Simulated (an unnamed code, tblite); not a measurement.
Removing an electron: Al(NCO)3 (AlC3N3O3). Charge 0, multiplicity 1. Geometry: PBE0-D4/def2-SVP. The unnamed code, gas phase; energy differences of separate SCF runs; the oxidised species was run as a doublet alone.

| atom | x (Å) | y (Å) | z (Å) |
| --- | --- | --- | --- |
| Al1 | 0.0016 | 0.0014 | 0.0015 |
| N2 | -0.1403 | 0.4532 | -1.6885 |
| C3 | -0.2390 | 0.7628 | -2.8457 |
| O4 | -0.3346 | 1.0630 | -3.9677 |
| N5 | 0.3230 | -1.6676 | 0.4391 |
| C6 | 0.5422 | -2.8124 | 0.7323 |
| O7 | 0.7547 | -3.9224 | 1.0169 |
| N8 | -0.1787 | 1.2181 | 1.2534 |
| C9 | -0.3038 | 2.0490 | 2.1128 |
| O10 | -0.4251 | 2.8548 | 2.9460 |

The xTB rows come from tblite. LC-ωPBE has ω = 0.4 bohr⁻¹. Correlated methods freeze 14 core orbitals. The rows differ in basis, and correlated rows in double-zeta sets carry the largest basis error. In CCSD on the charge 1 doublet the largest single amplitude is 0.40, so its Hartree–Fock determinant may place the open shell otherwise than the density functionals do.

| level | −HOMO (eV) | vertical IE (eV) | −LUMO (eV) | HOMO–LUMO gap (eV) | remarks |
| --- | --- | --- | --- | --- | --- |
| GFN1-xTB | 13.24 | 15.90 | 8.47 | 4.78 | – |
| GFN2-xTB | 12.52 | 15.18 | 7.87 | 4.65 | – |
| PBE-D4/def2-TZVP | 7.43 | 9.89 | 2.37 | 5.07 | – |
| PBE0-D4/def2-TZVP | 8.84 | 10.54 | 1.58 | 7.27 | – |
| LC-ωPBE/def2-TZVP | 11.52 | 11.43 | -0.50 | 12.01 | – |
| CCSD/def2-SVP | – | 10.97 | – | – | large T1 (0.049) (+1 doublet), spin-contaminated (⟨S²⟩ 0.92) (+1 doublet) |
| CCSD(T)/def2-SVP | – | 10.91 | – | – | large T1 (0.049) (+1 doublet), spin-contaminated (⟨S²⟩ 0.92) (+1 doublet) |

Relaxing the oxidised species (PBE0-D4/def2-SVP) changes its energy by -0.03 eV at PBE0-D4/def2-TZVP, so the adiabatic ionisation energy to this nearest minimum is 10.51 eV. At PBE-D4/def2-TZVP it is 9.88 eV.  Run but left out: HF/def2-SVP (charge +1 doublet: a determinant that CCSD turns far, T1 0.049); MP2/def2-SVP (charge +1 doublet: ⟨S²⟩ 0.92, where a pure state has 0.75).  Raw xTB energy differences between charge states are shifted by several eV; the methods need an empirical correction for them.

Wall time of the runs with 10 atoms in the input: PBE-D4/def2-TZVP single point in the unnamed code (2 runs), 3.2 to 6.5 s each on 4 threads; LC-wPBE/def2-TZVP single point in the unnamed code (2 runs), 6 to 22 s each on 4 threads; PBE0-D4/def2-TZVP single point in the unnamed code (3 runs), 6 to 23 s each on 4 threads; CCSD(T)/def2-SVP single point in the unnamed code (2 runs), 34 s to 3.9 min each on 4 threads. They ran on AMD EPYC 7R43. The times give a sense of scale, and aren't a controlled comparison. The hosts were shared, so the times are rough. The unnamed code was a development build.
